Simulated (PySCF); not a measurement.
# Nuclear quadrupole coupling in `C[S@@](=O)CC(=O)O[SiH3]`

C3H8O3SSi.
Z-matrix (Å and degrees, GFN2-xTB geometry), rows numbered from 1:
```
C 
S   1  1.8429
O   2  1.4579  1  105.68
C   2  1.8860  1   95.31  3   106.82
C   4  1.4884  2  108.45  1    60.32
O   5  1.2040  4  125.15  2  -112.58
O   5  1.3269  4  112.29  2    64.60
Si  7  1.6670  5  122.07  4  -176.52
H   1  1.0854  2  107.35  3    67.55
H   1  1.0838  2  108.90  3  -173.14
H   1  1.0844  2  109.83  3   -51.74
H   4  1.0884  2  104.51  1   179.15
H   4  1.0874  2  108.64  1   -62.22
H   8  1.4568  7  109.24  5   -62.17
H   8  1.4547  7   97.19  5   178.18
H   8  1.4595  7  108.31  5    59.89
```

Field gradients from the PBE0/pcSseg-1 density (PySCF, non-relativistic), principal values in atomic units, ordered |Vxx| ≤ |Vyy| ≤ |Vzz|:

```
atom      Vxx      Vyy      Vzz
  S2   0.9042   1.1956  -2.0998
  O3  -0.5021  -1.1502   1.6523
  O6   0.6319   0.9908  -1.6227
  O7  -0.5735  -0.7794   1.3529
```

Task: Find the asymmetry η = (Vxx − Vyy)/Vzz and the couplings χ = eQV/h (234.96 MHz × Q in barn × V in au), with Q(33S) = −0.0678 b, Q(17O) = −0.0256 b.

Result: 
```json
{"atom": "S2", "environment": "sulfinyl sulfur", "nucleus": "33S", "η": "0.14", "χzz (MHz)": "33.45", "χxx (MHz)": "-14.40", "χyy (MHz)": "-19.05"}
{"atom": "O3", "environment": "sulfinyl oxygen", "nucleus": "17O", "η": "0.39", "χzz (MHz)": "-9.94", "χxx (MHz)": "3.02", "χyy (MHz)": "6.92"}
{"atom": "O6", "environment": "carbonyl oxygen", "nucleus": "17O", "η": "0.22", "χzz (MHz)": "9.76", "χxx (MHz)": "-3.80", "χyy (MHz)": "-5.96"}
{"atom": "O7", "environment": "oxygen singly bound to a carbonyl carbon", "nucleus": "17O", "η": "0.15", "χzz (MHz)": "-8.14", "χxx (MHz)": "3.45", "χyy (MHz)": "4.69"}
```

Task: What is Vzz at S2 in SI units (1 au = 9.71736 × 10²¹ V/m²)?

Result: -2.0998 au = -20.404 × 10²¹ V/m².

Task: And the gradient at the other heavy atoms, for which no coupling is worked out here?

Result: 
```csv
atom,environment,Vzz (au),η
C1,S-methyl carbon,0.220,0.12
C4,sp3 carbon bound to sulfur,0.183,0.82
C5,carbonyl carbon,0.390,1.00
Si8,oxygen-bound silicon,0.769,0.05
```

Task: What couplings would deuterons (Q(2H) = 0.00286 b) have in place of the hydrogens, at this geometry?

Result: 
| atom | bonded to | bond length (Å) | Vzz (au) | η | χzz (kHz) |
| --- | --- | --- | --- | --- | --- |
| H9 | C1 | 1.085 | 0.3157 | 0.04 | 212 |
| H10 | C1 | 1.084 | 0.3168 | 0.05 | 213 |
| H11 | C1 | 1.084 | 0.3168 | 0.04 | 213 |
| H12 | C4 | 1.088 | 0.3060 | 0.02 | 206 |
| H13 | C4 | 1.087 | 0.3062 | 0.01 | 206 |
| H14 | Si8 | 1.457 | 0.1632 | 0.05 | 110 |
| H15 | Si8 | 1.455 | 0.1649 | 0.02 | 111 |
| H16 | Si8 | 1.459 | 0.1615 | 0.06 | 109 |

One conformer (not necessarily the lowest) at the GFN2-xTB geometry, without solvent, vibrations or thermal averaging. GFN2-xTB bond lengths can be off by several hundredths of an ångström, more for odd bonds, and the gradients follow them. A larger basis could move these couplings by a tenth or more.

Time and hardware: the PBE0/pcSseg-1 NMR shielding run behind this (16 atoms in its input) took 40 s of wall time on one thread of Intel Xeon Platinum 8259CL, with a peak memory of 0.9 GiB. The host was shared with other jobs.
